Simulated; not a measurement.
Task: Coulomb parameter of the 3d shell of the cobalt ion Co+ in the model configuration [Ar] 3d6.5 4p1.5, as a second difference U = [E(n + 0.5) + E(n - 0.5) - 2 E(n)] / (0.5)^2 with all orbitals relaxed. "Bare": the charge of the atom changes with n. "Screened": the 4p shell takes up the change at fixed total charge, which measures U(3d,3d) + U(4p,4p) - 2 U(3d,4p). All-electron calculation, scalar-relativistic Kohn-Sham, PBE, spin-unpolarised, spherical densities, point nucleus. Program: a radial shooting solver on a logarithmic mesh with Libxc functionals. Estimate both.

Result: U(bare) = 15.295 eV, U(screened by 4p) = 5.422 eV, against the Slater integral F0(3d,3d) = 25.417 eV with frozen orbitals.

Timing: 5 timed runs behind this took 0.08 to 0.09 s of wall time each (median 0.08 s), on one thread (processor not recorded).
